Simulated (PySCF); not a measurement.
Compound: C5H7FNO (charge +1).
Bonds: C1–C2, C2–C3 (aromatic), C3–F4, C3–O5 (aromatic), O5–C6 (aromatic), C6–N7 (aromatic), N7–C8, C2–N7 (aromatic). Hydrogens: H9, H10, H11 on C1; H12 on C6; H13, H14, H15 on C8.

All values: PBE0/def2-SVPD (PySCF, non-relativistic), on one gas-phase PBE0-D3(BJ)/def2-SVP geometry that isn't relaxed in the solvent. The solvent is an IEF-PCM continuum (cavity from Bondi-type radii × 1.2), and excitations are vertical TDDFT with non-equilibrium linear response and a frozen core. The model holds no explicit solvent molecules, cavitation or dispersion.

Gas-phase singlets (H = HOMO, L = LUMO):

| state | E (eV) | λ (nm) | f | leading configuration |
| --- | --- | --- | --- | --- |
| S1 | 5.536 | 224 | 0.131 | H→L 98% |
| S2 | 7.502 | 165 | 0.028 | H→L+1 57% |
| S3 | 7.531 | 165 | 0.001 | H→L+2 94% |
| S4 | 8.228 | 151 | 0.006 | H→L+3 82% |
| S5 | 8.305 | 149 | 0.017 | H-2→L 78% |

Q: Give the list for benzene (ε = 2.271), n² = 2.25.

A: 
| state | E (eV) | λ (nm) | f | leading configuration | change by rank (eV) |
| --- | --- | --- | --- | --- | --- |
| S1 | 5.517 | 225 | 0.165 | H→L 98% | -0.019 |
| S2 | 7.368 | 168 | 0.001 | H→L+2 95% | -0.134 |
| S3 | 7.434 | 167 | 0.049 | H→L+1 62% | -0.097 |
| S4 | 8.170 | 152 | 0.007 | H→L+3 92% | -0.058 |
| S5 | 8.196 | 151 | 0.636 | H-1→L 61% | -0.109 |

Q: Give the list for chloroform (ε = 4.711), n² = 2.09.

A: 
```tsv
state	E (eV)	λ (nm)	f	leading configuration	change by rank (eV)
S1	5.565	223	0.160	H→L 98%	+0.029
S2	7.299	170	0.001	H→L+2 96%	-0.203
S3	7.429	167	0.047	H→L+1 62%	-0.102
S4	8.137	152	0.004	H→L+3 94%	-0.091
S5	8.204	151	0.632	H-1→L 61%	-0.101
```

Q: How do the frontier levels move from gas to chloroform?

A: 
```csv
orbital,gas (eV),solvent (eV),change (eV),"Löwdin shares, gas","Löwdin shares, solvent"
LUMO+2,-3.71,-0.40,+3.31,"C8 16 %, C6 13 %, C2 13 %, C3 12 %","C3 19 %, C2 12 %, C1 12 %, C6 12 %"
LUMO+1,-4.30,-0.79,+3.51,"C2 30 %, C3 30 %, F4 9 %, N7 8 %","C2 30 %, C3 29 %, F4 8 %, N7 8 %"
LUMO,-6.25,-2.61,+3.64,"C6 36 %, N7 24 %, O5 19 %, H12 6 %","C6 36 %, N7 24 %, O5 19 %, H12 6 %"
HOMO,-12.52,-8.99,+3.53,"C2 24 %, C3 23 %, C6 16 %, F4 12 %","C3 24 %, C2 24 %, C6 16 %, F4 11 %"
HOMO-1,-15.02,-11.38,+3.64,"N7 30 %, O5 17 %, C8 16 %, H14 7 %","N7 29 %, C8 17 %, O5 16 %, H14 8 %"
HOMO-2,-15.83,-12.35,+3.48,"C1 40 %, H10 20 %, C2 8 %, H11 8 %","C1 40 %, H10 20 %, C2 8 %, H11 8 %"
HOMO-3,-16.64,-12.98,+3.66,"C1 38 %, H11 14 %, H9 13 %, C2 12 %","C8 41 %, H13 21 %, H15 8 %, N7 7 %"
```

The HOMO–LUMO gap goes from 6.27 to 6.39 eV. Rows go by rank; for HOMO-3 and LUMO+2 the atom shares or the degeneracy differ between the runs, so the row needn't follow one orbital.

Cost: 3 timed runs behind this (TDDFT PBE0/def2-SVPD; inputs of 15 atoms) took 85 to 95 s of wall time each, on one thread (processor not recorded).
